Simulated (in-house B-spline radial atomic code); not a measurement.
# How G0W0 and RPA depend on the start: Lr2+

Configuration [Rn] 5f14 7s1, highest spin. Computed with a B-spline radial code for spherical atoms: all electrons, scalar-relativistic (spin-free one-electron X2C), finite nucleus, each spin shell either full or empty, empty states to l = 9 with an (l + 1/2)⁻⁴ tail; G0W0 by contour deformation at full frequency.

Without the two-electron picture change, the correlation of inner shells comes somewhat too large for so heavy an element.

RPA overbinds a lone outer s electron by self-correlation, and G0W0 tends to as well.

| start | mean-field 7s up (eV) | G0W0 (eV) | QP weight | RPA correlation (Eh) |
| --- | --- | --- | --- | --- |
| Hartree-Fock | -20.615 | -21.844 | 0.974 | -9.3112 |
| LDA VWN5 | -18.878 | ? | ? | ? |
| PBE | -18.533 | -22.261 | 0.938 | -9.9144 |
| PBE0 | -19.185 | -22.140 | 0.953 | -9.7476 |
| r2SCAN | -18.630 | -22.209 | 0.947 | -9.81 |
| HSE06 | -18.887 | -22.178 | 0.948 | -9.7611 |
| B3LYP (VWN-RPA) | -19.237 | -22.214 | 0.951 | -9.7826 |
| SCAN | -18.843 | -22.322 | 0.945 | -9.8523 |
| TPSS | -18.309 | ? | ? | ? |
| BHandHLYP | -19.862 | -22.071 | 0.963 | -9.5948 |
| CAM-B3LYP | -20.517 | -22.143 | 0.965 | -9.7173 |
| LC-wPBE | -21.447 | -22.067 | 0.971 | -9.7257 |
| wB97X | -21.033 | -22.042 | 0.970 | -9.6882 |
| PBEsol | -18.587 | -22.271 | 0.939 | -9.9173 |
| BLYP | -18.569 | -22.313 | 0.939 | -9.9172 |
| r2SCAN0 | -19.304 | -22.106 | 0.957 | -9.6766 |
| LDA exchange-only | -18.067 | -22.329 | 0.940 | -9.9217 |

Task: What G0W0 level, weight and RPA correlation energy follow from the TPSS start?

Result: G0W0 level -22.237 eV, weight 0.938, RPA correlation -9.894 hartree.

Task: What G0W0 level, weight and RPA correlation energy follow from the LDA VWN5 start?

Result: G0W0 level -22.310 eV, weight 0.939, RPA correlation -9.9215 hartree.

Task: How much of the dependence on the start does G0W0 remove?

Result: The mean-field levels span 3.38 eV and the G0W0 levels 0.485 eV. Against 21.8 ± 0.04 eV (NIST, tabulated theory) the G0W0 removal energies are off by +0.04 to +0.53 eV, with spin-orbit coupling, Breit and QED terms left out.

Cost: 15 timed runs behind this took 29 to 38 s of wall time each (median 34 s), on one thread (processor not recorded).
